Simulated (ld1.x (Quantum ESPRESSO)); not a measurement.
## Pseudopotential generation for Zn (Z = 30): RRKJ, LDA (PZ), scalar-relativistic.

Input for ld1.x (Quantum ESPRESSO) 7.5:

```
&input
   title='Zn', zed=30., rel=1, dft='PZ', iswitch=3,
   config='[Ar] 3d10 4s2 4p0 4f-2',
   nld=4, rlderiv=1.55, eminld=-11.0, emaxld=5.0, deld=0.04
 /
 &inputp
   pseudotype=2, tm=.false., rho0=0.005, lloc=1,
   nlcc=.true., rcore=0.65,
   file_pseudopw='Zn.UPF', file_wfcaegen='ae.wfc', file_wfcncgen='nc.wfc', file_beta='beta', file_chi='chi'
 /
4
3S  1  0   2.00   0.00  0.95  0.95  0.0
3D  3  2  10.00   0.00  1.40  1.40  0.0
4F  4  3  -2.00   0.05  1.35  1.35  0.0
3P  2  1   6.00   0.00  0.80  0.80  0.0
 &test
   configts(1)='3s2 3p6 3d10 4s2 4p0'
 /
```

Command:

```bash
ld1.x < Zn.in > Zn.out
```

The program printed (shortened: banner, matrices, multipoles, cross overlaps and the repeated all-electron block are left out):

```
Program LD1 v.7.5
     --------------------------- All-electron run ----------------------------

     Zn
     scalar relativistic calculation

     atomic number is 30.00
     dft =PZ   lsd =0 sic =0 latt =0  beta=0.20 tr2=1.0E-14
     Exchange-correlation= PZ
                           (   1   1   0   0   0   0   0)
     mesh =1201 r(mesh) =  99.36527 a.u. xmin = -7.00 dx = 0.01250
     1 Ry =  13.60569312 eV, c = 137.03599908

     n l     nl                  e(Ry)          e(Ha)          e(eV)
     1 0     1S 1( 2.00)      -698.7683      -349.3841     -9507.2266
     2 0     2S 1( 2.00)       -84.9778       -42.4889     -1156.1821
     2 1     2P 1( 6.00)       -73.7532       -36.8766     -1003.4636
     3 0     3S 1( 2.00)        -9.4537        -4.7269      -128.6247
     3 1     3P 1( 6.00)        -6.1195        -3.0598       -83.2607
     3 2     3D 1(10.00)        -0.7660        -0.3830       -10.4220
     4 0     4S 1( 2.00)        -0.4576        -0.2288        -6.2257
     4 1     4P 1( 0.00)        -0.0907        -0.0454        -1.2341

     final scf error:  8.3E-15 reached in  33 iterations

     Etot =   -3586.632149 Ry,   -1793.316075 Ha,  -48798.616369 eV

     Ekin =    3642.289282 Ry,    1821.144641 Ha,   49555.870230 eV
     Encl =   -8648.418389 Ry,   -4324.209195 Ha, -117667.726605 eV
     Eh   =    1557.020800 Ry,     778.510400 Ha,   21184.347187 eV
     Exc  =    -137.523841 Ry,     -68.761921 Ha,   -1871.107181 eV

     normalization and overlap integrals

     s(1S/1S) =  1.000000  <r> =   0.0504  <r2> =    0.0034  r(max) =   0.0329
     s(2S/2S) =  1.000000  <r> =   0.2266  <r2> =    0.0606  r(max) =   0.1894
     s(2P/2P) =  1.000000  <r> =   0.1985  <r2> =    0.0483  r(max) =   0.1513
     s(3S/3S) =  1.000000  <r> =   0.6823  <r2> =    0.5385  r(max) =   0.5908
     s(3P/3P) =  1.000000  <r> =   0.7141  <r2> =    0.6034  r(max) =   0.5908
     s(3D/3D) =  1.000000  <r> =   0.9120  <r2> =    1.1334  r(max) =   0.5620
     s(4S/4S) =  1.000000  <r> =   2.6302  <r2> =    8.1216  r(max) =   2.0882
     s(4P/4P) =  1.000000  <r> =   4.1466  <r2> =   21.1001  r(max) =   3.0383

     ------------------------ End of All-electron run ------------------------

     --------------------- Generating NC pseudopotential ---------------------

      Generating local pot.: lloc=1, matching radius rcloc =   0.8000

      Computing core charge for nlcc:

       r > 0.65 : true rho core
       r < 0.65 : rho core = a sin(br)/r    a=   0.92  b=   4.32

      Integrated core pseudo-charge :   2.11

      Wfc   3S  rcut= 0.950  Estimated cut-off energy=       57.36 Ry
      Using 4 Bessel functions for this wfc, rho(0) = 0.005
      This function has    0 nodes for 0 < r <    0.950

      Wfc   3D  rcut= 1.417  Estimated cut-off energy=      117.15 Ry
      This function has    0 nodes for 0 < r <    1.417

      Wfc   4F  rcut= 1.348  Estimated cut-off energy=      153.16 Ry
      This function has    0 nodes for 0 < r <    1.348

     ------------------- End of pseudopotential generation -------------------

     Computing logarithmic derivative in   1.55671
     Computing logarithmic derivative in   1.55671
     Computing the partial wave expansion
     R is outside the sphere for l=    0 j= 0.00
       no projector for channel:   1
     R is outside the sphere for l=    2 j= 0.00
     R is outside the sphere for l=    3 j= 0.00

     ---------------------- Testing the pseudopotential ----------------------

     Zn
     scalar relativistic calculation

     atomic number is 30.00   valence charge is 20.00
     dft =PZ   lsd =0 sic =0 latt =0  beta=0.20 tr2=1.0E-14
     mesh =1201 r(mesh) =  99.36527 xmin = -7.00 dx = 0.01250

     n l     nl             e AE (Ry)        e PS (Ry)    De AE-PS (Ry)
     1 0     3S   1( 2.00)       -9.45374       -9.45374       -0.00001
     2 1     3P   1( 6.00)       -6.11955       -6.11973        0.00018
     3 2     3D   1(10.00)       -0.76600       -0.76601        0.00000
     2 0     4S   1( 2.00)       -0.45758       -0.45989        0.00232
     3 1     4P   1( 0.00)       -0.09070       -0.09127        0.00057

     eps = 5.4E-15  iter = 19

     Etot =   -3586.632149 Ry,   -1793.316075 Ha,  -48798.616369 eV
     Etotps =  -433.587701 Ry,    -216.793850 Ha,   -5899.261201 eV

     Ekin =     221.004905 Ry,     110.502452 Ha,    3006.924909 eV
     Encl =    -966.842514 Ry,    -483.421257 Ha,  -13154.562547 eV
     Ehrt =     380.391438 Ry,     190.195719 Ha,    5175.489173 eV
     Ecxc =     -40.896293 Ry,     -20.448147 Ha,    -556.422419 eV
     (Ecc =      -0.856266 Ry,      -0.428133 Ha,     -11.650092 eV)
     Epseu=     -27.245236 Ry,     -13.622618 Ha,    -370.690317 eV

     ---------------------- End of pseudopotential test ----------------------
```

ld1.x takes every shell without a wave as core, so the model core holds the 4s electrons as well and exchange and correlation see them twice. This cancels in the reference configuration, but the file is broken for other ones, and its errors say nothing about a proper core correction.

Generation and configuration tests took about 2 s on one core of a shared server CPU.

Transferability test of the new file with ld1.x, input:

```
&input
   title='Zn', zed=30., rel=1, dft='PZ', iswitch=2,
   config='[Ar] 3d10 4s2 4p0 4f-2'
 /
 &test
   file_pseudo='Zn.UPF', nconf=10,
   configts(1)='3s2 3p6 3d10 4s2 4p0',
   configts(2)='3s2 3p6 3d10 4s1 4p0',
   configts(3)='3s2 3p6 3d10 4s0 4p0',
   configts(4)='3s2 3p6 3d9 4s0 4p0',
   configts(5)='3s2 3p6 3d9 4s2 4p0',
   configts(6)='3s2 3p6 3d9 4s2 4p1',
   configts(7)='3s2 3p6 3d10 4s1 4p1',
   configts(8)='3s2 3p6 3d10 4s0 4p2',
   configts(9)='3s2 3p6 3d10 4s1 4p0', lsdts(9)=1,
   configts(10)='3s2 3p6 3d9 4s0 4p0', lsdts(10)=1
 /
```

```bash
ld1.x < Zn.test.in > Zn.test.out
```

Pseudopotential blocks of its output, shortened (energy terms left out):

```
     ---------------------- Testing the pseudopotential ----------------------

     n l     nl             e AE (Ry)        e PS (Ry)    De AE-PS (Ry)
     1 0     3S   1( 2.00)       -9.45374       -9.45374       -0.00001
     2 1     3P   1( 6.00)       -6.11955       -6.11973        0.00018
     3 2     3D   1(10.00)       -0.76600       -0.76601        0.00000
     2 0     4S   1( 2.00)       -0.45758       -0.45989        0.00232
     3 1     4P   1( 0.00)       -0.09070       -0.09127        0.00057

     eps = 5.3E-15  iter = 32

     Etot =   -3586.632149 Ry,   -1793.316075 Ha,  -48798.616369 eV
     Etotps =  -433.587701 Ry,    -216.793851 Ha,   -5899.261208 eV

     ---------------------- End of pseudopotential test ----------------------

          ---------------------- Testing the pseudopotential ----------------------

     n l     nl             e AE (Ry)        e PS (Ry)    De AE-PS (Ry)
     1 0     3S   1( 2.00)      -10.17047      -10.18512        0.01464  !
     2 1     3P   1( 6.00)       -6.83712       -6.85166        0.01454  !
     3 2     3D   1(10.00)       -1.47867       -1.49449        0.01582  !
     2 0     4S   1( 1.00)       -1.05453       -1.08074        0.02621  !
     3 1     4P   1( 0.00)       -0.58792       -0.61727        0.02935  !

     eps = 6.6E-15  iter = 21

     Etot =   -3585.883189 Ry,   -1792.941594 Ha,  -48788.426244 eV
     Etotps =  -432.825212 Ry,    -216.412606 Ha,   -5888.887008 eV
     dEtot_ae =       0.748960 Ry
     dEtot_ps =       0.762490 Ry,   Delta E=      -0.013529 Ry

     ---------------------- End of pseudopotential test ----------------------

          ---------------------- Testing the pseudopotential ----------------------

     n l     nl             e AE (Ry)        e PS (Ry)    De AE-PS (Ry)
     1 0     3S   1( 2.00)      -10.99538      -11.02828        0.03289  !
     2 1     3P   1( 6.00)       -7.66275       -7.69505        0.03230  !
     3 2     3D   1(10.00)       -2.29479       -2.33050        0.03572  !
     2 0     4S   1( 0.00)       -1.70832       -1.77989        0.07156  !
     3 1     4P   1( 0.00)       -1.15374       -1.24156        0.08782  !

     eps = 7.6E-15  iter = 24

     Etot =   -3584.503714 Ry,   -1792.251857 Ha,  -48769.657528 eV
     Etotps =  -431.400307 Ry,    -215.700154 Ha,   -5869.500191 eV
     dEtot_ae =       2.128436 Ry
     dEtot_ps =       2.187394 Ry,   Delta E=      -0.058959 Ry

     ---------------------- End of pseudopotential test ----------------------

          ---------------------- Testing the pseudopotential ----------------------

     n l     nl             e AE (Ry)        e PS (Ry)    De AE-PS (Ry)
     1 0     3S   1( 2.00)      -12.53353      -12.57533        0.04180  !
     2 1     3P   1( 6.00)       -9.18612       -9.22801        0.04190  !
     3 2     3D   1( 9.00)       -3.75316       -3.78081        0.02765  !
     2 0     4S   1( 0.00)       -2.62200       -2.71847        0.09646  !
     3 1     4P   1( 0.00)       -1.95557       -2.07084        0.11527  !

     eps = 4.2E-15  iter = 21

     Etot =   -3581.498312 Ry,   -1790.749156 Ha,  -48728.766951 eV
     Etotps =  -428.361174 Ry,    -214.180587 Ha,   -5828.150674 eV
     dEtot_ae =       5.133838 Ry
     dEtot_ps =       5.226528 Ry,   Delta E=      -0.092690 Ry

     ---------------------- End of pseudopotential test ----------------------

          ---------------------- Testing the pseudopotential ----------------------

     n l     nl             e AE (Ry)        e PS (Ry)    De AE-PS (Ry)
     1 0     3S   1( 2.00)      -10.71451      -10.72600        0.01149  !
     2 1     3P   1( 6.00)       -7.36821       -7.38031        0.01210  !
     3 2     3D   1( 9.00)       -1.95762       -1.95451       -0.00310
     2 0     4S   1( 2.00)       -1.19109       -1.20722        0.01614  !
     3 1     4P   1( 0.00)       -0.67669       -0.69345        0.01676  !

     eps = 4.3E-15  iter = 18

     Etot =   -3585.294081 Ry,   -1792.647041 Ha,  -48780.411025 eV
     Etotps =  -432.249280 Ry,    -216.124640 Ha,   -5881.051051 eV
     dEtot_ae =       1.338068 Ry
     dEtot_ps =       1.338422 Ry,   Delta E=      -0.000354 Ry

     ---------------------- End of pseudopotential test ----------------------

          ---------------------- Testing the pseudopotential ----------------------

     n l     nl             e AE (Ry)        e PS (Ry)    De AE-PS (Ry)
     1 0     3S   1( 2.00)      -10.11060      -10.10805       -0.00255
     2 1     3P   1( 6.00)       -6.76412       -6.76231       -0.00181
     3 2     3D   1( 9.00)       -1.35532       -1.33866       -0.01666  !
     2 0     4S   1( 2.00)       -0.65219       -0.64947       -0.00271
     3 1     4P   1( 1.00)       -0.20196       -0.19434       -0.00763  !

     eps = 7.5E-15  iter = 26

     Etot =   -3585.724055 Ry,   -1792.862027 Ha,  -48786.261111 eV
     Etotps =  -432.682477 Ry,    -216.341239 Ha,   -5886.945004 eV
     dEtot_ae =       0.908095 Ry
     dEtot_ps =       0.905224 Ry,   Delta E=       0.002870 Ry

     ---------------------- End of pseudopotential test ----------------------

          ---------------------- Testing the pseudopotential ----------------------

     n l     nl             e AE (Ry)        e PS (Ry)    De AE-PS (Ry)
     1 0     3S   1( 2.00)       -9.61648       -9.61225       -0.00423
     2 1     3P   1( 6.00)       -6.28262       -6.27847       -0.00414
     3 2     3D   1(10.00)       -0.92554       -0.92257       -0.00297
     2 0     4S   1( 1.00)       -0.56192       -0.56219        0.00027
     3 1     4P   1( 1.00)       -0.16595       -0.16076       -0.00518  !

     eps = 4.3E-15  iter = 23

     Etot =   -3586.251149 Ry,   -1793.125574 Ha,  -48793.432591 eV
     Etotps =  -433.202492 Ry,    -216.601246 Ha,   -5894.020172 eV
     dEtot_ae =       0.381001 Ry
     dEtot_ps =       0.385209 Ry,   Delta E=      -0.004208 Ry

     ---------------------- End of pseudopotential test ----------------------

          ---------------------- Testing the pseudopotential ----------------------

     n l     nl             e AE (Ry)        e PS (Ry)    De AE-PS (Ry)
     1 0     3S   1( 2.00)       -9.75237       -9.74492       -0.00745  !
     2 1     3P   1( 6.00)       -6.41868       -6.41124       -0.00743  !
     3 2     3D   1(10.00)       -1.05773       -1.05283       -0.00490
     2 0     4S   1( 0.00)       -0.64255       -0.64162       -0.00093
     3 1     4P   1( 2.00)       -0.22041       -0.21270       -0.00771  !

     eps = 4.4E-16  iter = 19

     Etot =   -3585.841724 Ry,   -1792.920862 Ha,  -48787.862086 eV
     Etotps =  -432.786873 Ry,    -216.393437 Ha,   -5888.365383 eV
     dEtot_ae =       0.790425 Ry
     dEtot_ps =       0.800828 Ry,   Delta E=      -0.010403 Ry

     ---------------------- End of pseudopotential test ----------------------

          ---------------------- Testing the pseudopotential ----------------------

     n l     nl             e AE (Ry)        e PS (Ry)    De AE-PS (Ry)
     1 0     3S   1( 1.00)      -10.16753      -10.18461        0.01708  !
     2 1     3P   1( 3.00)       -6.83491       -6.85181        0.01690  !
     3 2     3D   1( 5.00)       -1.48160       -1.49789        0.01629  !
     2 0     4S   1( 1.00)       -1.08507       -1.10312        0.01804  !
     3 1     4P   1( 0.00)       -0.61408       -0.63542        0.02135  !
     1 0     3S   2( 1.00)      -10.16534      -10.18041        0.01507  !
     2 1     3P   2( 3.00)       -6.83131       -6.84630        0.01499  !
     3 2     3D   2( 5.00)       -1.46749       -1.48590        0.01841  !
     2 0     4S   2( 0.00)       -1.00933       -1.05262        0.04329  !
     3 1     4P   2( 0.00)       -0.54694       -0.59464        0.04770  !

     eps = 4.7E-15  iter = 26

     Etot =   -3585.901422 Ry,   -1792.950711 Ha,  -48788.674322 eV
     Etotps =  -432.837772 Ry,    -216.418886 Ha,   -5889.057895 eV
     dEtot_ae =       0.730727 Ry
     dEtot_ps =       0.749930 Ry,   Delta E=      -0.019203 Ry

     ---------------------- End of pseudopotential test ----------------------

          ---------------------- Testing the pseudopotential ----------------------

     n l     nl             e AE (Ry)        e PS (Ry)    De AE-PS (Ry)
     1 0     3S   1( 1.00)      -12.57481      -12.61757        0.04276  !
     2 1     3P   1( 3.00)       -9.22641       -9.26853        0.04213  !
     3 2     3D   1( 5.00)       -3.79130       -3.81985        0.02854  !
     2 0     4S   1( 0.00)       -2.63245       -2.72678        0.09433  !
     3 1     4P   1( 0.00)       -1.96320       -2.07642        0.11322  !
     1 0     3S   2( 1.00)      -12.48807      -12.52899        0.04092  !
     2 1     3P   2( 3.00)       -9.14177       -9.18352        0.04175  !
     3 2     3D   2( 4.00)       -3.71136       -3.73830        0.02694  !
     2 0     4S   2( 0.00)       -2.61059       -2.70945        0.09885  !
     3 1     4P   2( 0.00)       -1.94721       -2.06479        0.11757  !

     eps = 5.2E-15  iter = 21

     Etot =   -3581.518294 Ry,   -1790.759147 Ha,  -48729.038816 eV
     Etotps =  -428.381555 Ry,    -214.190778 Ha,   -5828.427983 eV
     dEtot_ae =       5.113856 Ry
     dEtot_ps =       5.206146 Ry,   Delta E=      -0.092290 Ry

     ---------------------- End of pseudopotential test ----------------------
```
